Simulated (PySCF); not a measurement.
**Why did this PySCF run fail?**

```python
from pyscf import gto, scf
from pyscf.prop.polarizability import rhf as pol

mol = gto.M(
    atom='Fr 0 0 0; Na 0 0 3.402',
    basis='cc-pvdz-dk',
    charge=0,
    spin=100,
    verbose=4,
)
mf = scf.RHF(mol)
mf = mf.sfx2c1e()
mf.kernel()
print('polarizability (a.u.)')
print(pol.Polarizability(mf).polarizability().round(4))
mf.dip_moment()
print('orbital energies (hartree):', mf.mo_energy[..., max(0, mol.nelec[1]-3):mol.nelec[0]+3].round(4))
```

```bash
$ OMP_NUM_THREADS=1 python input.py
```

The log, shortened:

```
Traceback (most recent call last):
  File "input.py", line 4, in <module>
    mol = gto.M(
          ^^^^^^
  File "pyscf/gto/mole.py", line 119, in M
    mol.build(*args, **kwargs)
  File "pyscf/gto/mole.py", line 2604, in build
    self.nelec
  File "pyscf/gto/mole.py", line 2390, in nelec
    assert (nalpha >= 0 and nbeta >= 0)
            ^^^^^^^^^^^^^^^^^^^^^^^^^^
AssertionError
```

**Question.** Which setting is at fault, why, and what does a mended input give?

**Answer.** The spin (2S) (100): it asks for more unpaired electrons than the system has. With this edit
```diff
-     spin=100,
+     spin=0,
```
the run finishes: E(SCF) = -24427.344340 Eh, 8 cycles, μz(SCF) = -4.51 D, α(xx, yy, zz) = 356.9, 356.9, 567.9 bohr³.

Stability towards an unrestricted solution was not tested. The bond length is a typed value, not an optimised one.
